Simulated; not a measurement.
U1.75+, 90.25 electrons, occupied as [Xe] 4f14 5d10 5f3 6s1.25 6p6 7s2 (fractional occupations, a model configuration). All-electron calculation, Dirac Kohn-Sham, PBEsol, spin-unpolarised, spherical densities, point nucleus; open shells fill j = l - 1/2 first. Program: a radial shooting solver on a logarithmic mesh with Libxc functionals.

Normalised radial functions P(r) = r R(r) (large component), r in bohr:

r	5d5/2	6p1/2	5f7/2
0.00262	0.0002	0.0275	0.0000
0.003074	0.0004	0.0323	0.0000
0.003579	0.0006	0.0378	0.0000
0.0042	0.0009	0.0446	0.0000
0.004889	0.0013	0.0523	0.0000
0.005738	0.0021	0.0618	0.0000
0.006733	0.0032	0.0728	0.0000
0.007839	0.0048	0.0848	0.0000
0.009199	0.0074	0.0990	0.0001
0.01071	0.0110	0.1137	0.0001
0.01257	0.0166	0.1301	0.0002
0.01475	0.0248	0.1464	0.0004
0.01717	0.0360	0.1606	0.0007
0.02015	0.0526	0.1721	0.0013
0.02345	0.0744	0.1772	0.0022
0.02752	0.1052	0.1733	0.0038
0.0323	0.1458	0.1562	0.0064
0.0376	0.1941	0.1247	0.0105
0.04413	0.2548	0.0736	0.0174
0.05137	0.3193	0.0089	0.0274
0.06028	0.3881	-0.0710	0.0433
0.07074	0.4467	-0.1519	0.0666
0.08236	0.4784	-0.2143	0.0976
0.09665	0.4678	-0.2449	0.1409
0.1134	0.3933	-0.2209	0.1958
0.132	0.2529	-0.1389	0.2566
0.1549	0.0357	0.0009	0.3245
0.1804	-0.2118	0.1558	0.3836
0.2117	-0.4655	0.2920	0.4267
0.2484	-0.6434	0.3441	0.4339
0.2892	-0.6799	0.2794	0.3935
0.3394	-0.5388	0.0926	0.2922
0.3951	-0.2390	-0.1508	0.1404
0.4636	0.1946	-0.3879	-0.0666
0.5441	0.6504	-0.5076	-0.2991
0.6334	1.0028	-0.4510	-0.5154
0.7433	1.2074	-0.2094	-0.7071
0.8653	1.2169	0.1341	-0.8320
1.015	1.0626	0.5116	-0.8910
1.192	0.8118	0.8004	-0.8781
1.387	0.5573	0.9314	-0.8109
1.628	0.3292	0.9083	-0.6997
1.895	0.1748	0.7684	-0.5734
2.224	0.0769	0.5606	-0.4365
2.61	0.0284	0.3552	-0.3109
3.038	0.0092	0.2013	-0.2110
3.566	0.0022	0.0949	-0.1298
4.151	0.0005	0.0393	-0.0746
4.871	0.0001	0.0126	-0.0370
5.716	0.0000	0.0032	-0.0160
6.655	0.0000	0.0007	-0.0062
7.809	0.0000	0.0001	-0.0019
9.091	0.0000	0.0000	-0.0005
10.67	0.0000	0.0000	-0.0001

5d5/2: eigenvalue -111.87 eV, 2 radial nodes at r = 0.159, 0.433 bohr, <r> = 0.896 bohr, 90 % of the charge inside 1.30 bohr. 6p1/2: eigenvalue -45.689 eV, 4 radial nodes at r = 0.0523, 0.155, 0.360, 0.818 bohr, <r> = 1.62 bohr, 90 % of the charge inside 2.32 bohr. 5f7/2 (empty): eigenvalue -18.816 eV, 1 radial node at r = 0.442 bohr, <r> = 1.41 bohr, 90 % of the charge inside 2.26 bohr.

Time and hardware: the run behind this needed 0.3 s (wall time) on one thread (processor not recorded).
